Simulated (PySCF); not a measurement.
Lowest empty level (eV) of eight compounds of closed-shell metals: PBE beside PBE0, computed with PySCF for isolated molecules in the bases named; differences from unrounded values. The eight are the first of their class met in an unordered collection, after screening for sound electronic states; none was chosen by its value. Each molecule has one DFT geometry for both levels.

| molecule | basis | PBE0 |
|---|---|---|
| CHAlFNO2, SMILES O=C=[N][Al]([OH])[F] | def2-TZVP | -0.94 |
| Al(F)(Me)2(OH2) (C2H8AlFO), SMILES O.[CH3][Al]([CH3])[F] (of its parts, which are bonded in the computed structure), neutral, multiplicity 1 | def2-TZVP | -0.26 |
| GeH₄SeZn, SMILES [GeH3][Zn][SeH] | def2-TZVPD | -1.22 |
| CH5NOZn, SMILES C[O][Zn][NH2] | def2-TZVP | -0.68 |
| Al(Cl)2(OMe) (CH3AlCl2O), SMILES C[O][Al]([Cl])[Cl] | def2-TZVP | -0.92 |
| Al2(mu-H)2(F)4 (Al2F4H2), SMILES [F][AlH][F].[F][AlH][F] (of the two monomers; the molecule is their bridged dimer), neutral, multiplicity 1 | def2-TZVP | -1.89 |
| Zn(OH)(OSiH3) (H4O2SiZn), SMILES [OH][Zn][O][SiH3] | def2-TZVP | -1.33 |
| Ga(F)(SiH3)2 (FGaH6Si2), SMILES [F][Ga]([SiH3])[SiH3] | def2-TZVP | -2.21 |

Problem. Estimate the PBE values and say how PBE differs from PBE0 over the set. (Estimate from the structure and the level; the computed values follow.)

Solution. 
```
molecule                                                                                                                                        PBE  difference
--------------------------------------------------------------------------------------------------------------------------------------------  -----  ----------
CHAlFNO2, SMILES O=C=[N][Al]([OH])[F]                                                                                                         -1.80       -0.86
Al(F)(Me)2(OH2) (C2H8AlFO), SMILES O.[CH3][Al]([CH3])[F] (of its parts, which are bonded in the computed structure), neutral, multiplicity 1  -1.15       -0.89
GeH₄SeZn, SMILES [GeH3][Zn][SeH]                                                                                                              -1.93       -0.70
CH5NOZn, SMILES C[O][Zn][NH2]                                                                                                                 -1.52       -0.84
Al(Cl)2(OMe) (CH3AlCl2O), SMILES C[O][Al]([Cl])[Cl]                                                                                           -1.78       -0.87
Al2(mu-H)2(F)4 (Al2F4H2), SMILES [F][AlH][F].[F][AlH][F] (of the two monomers; the molecule is their bridged dimer), neutral, multiplicity 1  -2.77       -0.89
Zn(OH)(OSiH3) (H4O2SiZn), SMILES [OH][Zn][O][SiH3]                                                                                            -2.25       -0.92
Ga(F)(SiH3)2 (FGaH6Si2), SMILES [F][Ga]([SiH3])[SiH3]                                                                                         -2.95       -0.74
```
PBE lies below PBE0 in 8 and above it in 0 of the eight; the mean signed difference is -0.84 and the largest -0.92 eV.
